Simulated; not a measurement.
Results of a calculation; reference values are marked as such.
Si4+, configuration [Ne].

Code: a radial shooting solver on a logarithmic mesh with Libxc functionals. Model: scalar-relativistic Kohn-Sham, LDA (Slater exchange, Perdew-Wang correlation), spin-unpolarised, spherical densities, finite nucleus; Fermi nuclear charge, rms radius 3.1224 fm.

Energy parts (eV):
| part | energy |
|---|---|
| total | -7756.068 |
| kinetic | 7770.114 |
| electron-nucleus | -18000.798 |
| Hartree | 2975.745 |
| exchange-correlation | -501.130 |

Orbitals (lengths in bohr, moments of r in powers of bohr; r(max) is where P^2 peaks):
| orbital | occ. | eigenvalue (eV) | r(max) |
|---|---|---|---|
| 1s | 2 | -1833.534 | 0.07284 |
| 2s | 2 | -191.6160 | 0.4547 |
| 2p | 6 | -148.5836 | 0.3854 |
| 3s | 0 | -49.6477 | 1.541 |
| 3p | 0 | -40.2931 | 1.657 |
| 3d | 0 | -28.3602 | 1.758 |

The highest occupied level is 2p at -148.58 eV. The density falls to 0.001 e/bohr^3 at r = 1.79 bohr. Summed over all electrons, <r^2> = 2.926 bohr^2, which gives a Langevin (diamagnetic) susceptibility term of -2.32 x 10^-6 cm^3/mol. The electron density at the nucleus is 1888 e/bohr^3 (large components only).

The calculation behind this took 1.3 s of wall time on one thread (processor not recorded).
